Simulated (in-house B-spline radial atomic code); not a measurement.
Spin-orbit splittings of orbital energies (j = l + 1/2 less j = l - 1/2) and ratios of mean radii (lower j over upper j) along the 64-electron series, configuration [Kr] 4d10 4f14 5s2 5p2. Computed with a B-spline radial code for spherical atoms: Dirac-Hartree-Fock, average of the configuration, finite nuclei.

```tsv
ion	Z	splitting of 4p (eV)	radius ratio of 4p	splitting of 4d (eV)	radius ratio of 4d	splitting of 3d (eV)	radius ratio of 3d
W10+	74	69.649	0.93608	13.054	0.97854	64.126	0.97561
Re11+	75	75.017	0.93458	14.096	0.97824	68.4	0.97492
Os12+	76	?	?	?	?	?	?
Ir13+	77	86.86	0.93151	16.395	0.97761	77.599	0.9735
Pt14+	78	?	?	?	?	?	?
Au15+	79	100.3	0.92835	18.996	0.97694	87.714	0.97205
Hg16+	80	107.68	0.92672	20.416	0.97659	93.136	0.97131
Tl17+	81	115.51	0.92506	21.92	0.97623	98.811	0.97056
Pb18+	82	123.83	0.92337	23.51	0.97585	104.75	0.9698
Bi19+	83	?	?	?	?	?	?
Po20+	84	142.03	0.91987	26.963	0.97507	117.44	0.96824
```

Question: Fill in the row of Os12+.

Answer: splitting of 4p (eV): 80.748; radius ratio of 4p: 0.93305; splitting of 4d (eV): 15.209; radius ratio of 4d: 0.97793; splitting of 3d (eV): 72.889; radius ratio of 3d: 0.97421.

Question: Fill in the row of Pt14+.

Answer: splitting of 4p (eV): 93.373; radius ratio of 4p: 0.92994; splitting of 4d (eV): 17.656; radius ratio of 4d: 0.97728; splitting of 3d (eV): 82.538; radius ratio of 3d: 0.97278.

Question: Fill in the row of Bi19+.

Answer: splitting of 4p (eV): 132.66; radius ratio of 4p: 0.92164; splitting of 4d (eV): 25.19; radius ratio of 4d: 0.97546; splitting of 3d (eV): 110.95; radius ratio of 3d: 0.96903.

Question: With what power of Z does the column «splitting of 4d (eV)» change over this range?

Answer: A fit of the logarithm of its size against log Z from Z = 74 to 84 has slope 5.73. An unscreened hydrogenic electron would give 4 at low Z; screening and relativity both raise the apparent power.

Cost: 11 timed runs behind this took 0.86 to 2 s of wall time each (median 1.4 s), on one thread (processor not recorded).
